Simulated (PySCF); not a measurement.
How do the members of this family differ from one of them?

PySCF, PBE0/def2-SVPD, density fitting, gas phase; each molecule at its own GFN2-xTB geometry, one conformer. Singlet excitations by full TDDFT with frozen cores and triplets by Tamm–Dancoff TDDFT. 

Torsions of the conformers computed, which needn't be the lowest (atom-mapped SMILES):
- `[CH3:1][C@@H:2]([F:3])[CH2:4][SiH2:5][F:6]`: C1–C2–C4–Si5 -171°, C2–C4–Si5–F6 -174°
- `[F:1][SiH2:2][CH2:3][C@H:4]([F:5])[SiH3:6]`: F1–Si2–C3–C4 -66°, Si2–C3–C4–F5 -60°
- `[F:1][CH2:2][CH2:3][SiH2:4][F:5]`: F1–C2–C3–Si4 -55°, C2–C3–Si4–F5 -175°
- `[CH3:1][Si@@H:2]([F:3])[CH2:4][SiH2:5][F:6]`: C1–Si2–C4–Si5 70°, Si2–C4–Si5–F6 -54°
- `[CH3:1][C@@H:2]([Cl:3])[CH2:4][SiH2:5][F:6]`: C1–C2–C4–Si5 -169°, C2–C4–Si5–F6 -156°
- `[CH3:1][C@@H:2]([F:3])[SiH2:4][SiH2:5][F:6]`: C1–C2–Si4–Si5 -163°, C2–Si4–Si5–F6 -170°
- `[O:1]=[CH:2][C@@H:3]([F:4])[CH2:5][SiH2:6][F:7]`: O1–C2–C3–F4 -158°, C2–C3–C5–Si6 57°, C3–C5–Si6–F7 32°
- `[CH3:1]/[C:2]([F:3])=[CH:4]\[SiH2:5][F:6]`: C2–C4–Si5–F6 43°
- `[CH3:1][C@@H:2]([F:3])[CH2:4][SiH2:5][CH2:6][F:7]`: C1–C2–C4–Si5 -174°, C2–C4–Si5–C6 -174°, C4–Si5–C6–F7 56°
- `[CH3:1][C@@H:2]([F:3])[SiH2:4][CH2:5][SiH2:6][F:7]`: C1–C2–Si4–C5 -56°, C2–Si4–C5–Si6 -51°, Si4–C5–Si6–F7 -171°
- `[CH2:1]=[C:2]([F:3])[CH2:4][SiH2:5][F:6]`: C1–C2–C4–Si5 -113°, C2–C4–Si5–F6 177°

Reference: `C[C@@H](F)C[SiH2]F`, with HOMO energy -8.86 eV, LUMO energy 0.16 eV, lowest singlet excitation 7.63 eV, lowest triplet excitation 7.22 eV, mean polarisability 63.1 au and dipole moment 2.27 D.

Changes against it:

| molecule | change | Δ HOMO energy (eV) | Δ LUMO energy (eV) | Δ lowest singlet excitation (eV) | Δ lowest triplet excitation (eV) | Δ mean polarisability (au) | Δ dipole moment (D) |
| --- | --- | --- | --- | --- | --- | --- | --- |
| C[C@@H](Cl)C[SiH2]F | F replaced by Cl | +0.19 | -0.05 | -0.37 | -0.56 | +12.4 | +0.08 |
| C[C@@H](F)[SiH2][SiH2]F | C replaced by Si | +0.55 | -1.13 | -1.43 | -1.80 | +17.8 | -0.05 |
| O=C[C@@H](F)C[SiH2]F | CH2 replaced by C=O | +0.68 | -1.82 | -3.37 | -3.59 | +0.5 | -0.74 |
| C/C(F)=C\[SiH2]F | C-C bond made double | +1.05 | -0.99 | -1.39 | -3.07 | +0.1 | -1.27 |
| C[C@@H](F)C[SiH2]CF | CH2 inserted into a Si-F bond | +0.46 | +0.39 | +0.06 | 0.00 | +15.2 | -1.54 |
| C[C@@H](F)[SiH2]C[SiH2]F | SiH2 inserted into a C-C bond | +0.49 | -0.05 | -0.35 | -0.33 | +25.1 | +0.58 |
| C=C(F)C[SiH2]F | C-C bond made double | +1.37 | -0.38 | -1.42 | -2.84 | -0.3 | -0.93 |

Rows whose labels were lost:

```csv
row,Δ HOMO energy (eV),Δ LUMO energy (eV),Δ lowest singlet excitation (eV),Δ lowest triplet excitation (eV),Δ mean polarisability (au),Δ dipole moment (D)
P,-0.01,-0.27,-0.17,-0.17,+10.9,-1.11
Q,-0.08,-0.13,-0.08,-0.08,-12.1,-0.34
R,+0.74,-0.18,-0.77,-0.72,+15.8,-0.30
```

Problem. Which row belongs to which of `F[SiH2]C[C@H](F)[SiH3]` (C replaced by Si), `FCC[SiH2]F` (terminal C group replaced by H) and `C[Si@@H](F)C[SiH2]F` (C replaced by Si)?

Solution. P = `C[Si@@H](F)C[SiH2]F`, Q = `FCC[SiH2]F` and R = `F[SiH2]C[C@H](F)[SiH3]`. P and Q are told apart most clearly by the mean polarisability (+10.9 against -12.1 au); P and R are told apart most clearly by the HOMO energy (-0.01 against +0.74 eV); Q and R are told apart most clearly by the mean polarisability (-12.1 against +15.8 au).

Problem. Fit a straight line for the change of the LUMO energy against that of the lowest singlet excitation over the labelled rows, and test it on P, Q and R.

Solution. Over the 7 labelled rows the slope is 0.633 eV/eV, the intercept +0.17 eV, r = 0.94 and the standard error 0.29 eV. P: predicted +0.06, computed -0.27 eV; Q: predicted +0.12, computed -0.13 eV; R: predicted -0.32, computed -0.18 eV. The mean miss is 0.24 eV, against 0.38 eV for guessing the labelled rows' mean: the line helps only a little.

Time and hardware: 11 timed runs behind this (TDDFT PBE0/def2-SVPD; inputs of 11 to 17 atoms) took 15 to 55 s of wall time each (median 34 s), on one thread of various Arm Neoverse and Intel Xeon processors. The hosts were shared, so the times are rough.
